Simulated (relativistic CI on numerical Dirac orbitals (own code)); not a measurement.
One change at a time: No⁶⁷⁺

Base calculation: Dirac-Coulomb-Breit CI, separate exchange-only KLI orbitals for each configuration, a model potential for QED, unscaled Slater integrals.

CI space (outside the closed core [Ar] 3d10): 4s²4p⁵, 4s²4p⁴4d, 4s4p⁶, 4s²4p⁴4f, 4s4p⁵4d, 4s4p⁵4f, 4s²4p³4d4f, 4s4p⁴4d², 4p⁶4d, 4p⁶4f, 4s4p⁴4f², 4p⁵4d², 4p⁴4d³, 4p⁴4d²4f. Double excitations out of closed p, d and f shells are left out; levels of such configurations are missing from the list, as are those of other unlisted configurations, and high levels can miss mixing partners.

The lowest level and the first level of each name with at least 55 % of one term (blank where a level has no safe partner in the second run):

```csv
Level,Base (eV),Shift (eV)
4s²4p⁵ ²P°3/2,0.000,0.000
4s²4p⁴4d ²D3/2,273.608,-0.131
4s²4p⁴4d ⁴F9/2,358.545,-0.133
4s²4p⁴4d ²P1/2,365.621,-0.133
4s²4p⁴4d ²D5/2,379.613,-0.133
4s²4p⁵ ²P°1/2,540.543,-0.002
4s²4p⁴4f ⁴D°1/2,669.760,-0.425
4s²4p⁴4f ⁴G°11/2,699.868,-0.435
4s²4p⁴4f ²F°7/2,708.850,-0.447
4s4p⁶ ²S1/2,730.972,-0.007
4s²4p⁴4d ⁴D1/2,783.711,-0.140
4s²4p⁴4d ²G7/2,798.260,-0.141
4s²4p⁴4d ²G9/2,902.334,-0.143
```

At this charge energies of transitions that change n are usually good to better than 1 %, and those within a shell (Δn = 0) to a few per cent.

(1) One thing was changed in a second run, which moved the levels as shown. Which?
A. configuration mixing switched off
B. valence Slater integrals scaled by 0.9
C. Breit term removed
D. QED terms removed
E. one mean potential for all configurations

Results:

(1) E. One mean potential for all configurations. One potential for all configurations removes the relaxation of the orbitals, which moves whole configurations and changes the integrals a little.

LS names give the leading component of a level, which can be under half, so a name can repeat, a term be missing and a line seem to break the LS rules.

Of two timed runs behind this, the shorter took 1.4 s of wall time and the longer 1.7 s, on one thread of Arm Neoverse V1. The hosts were shared with other jobs.
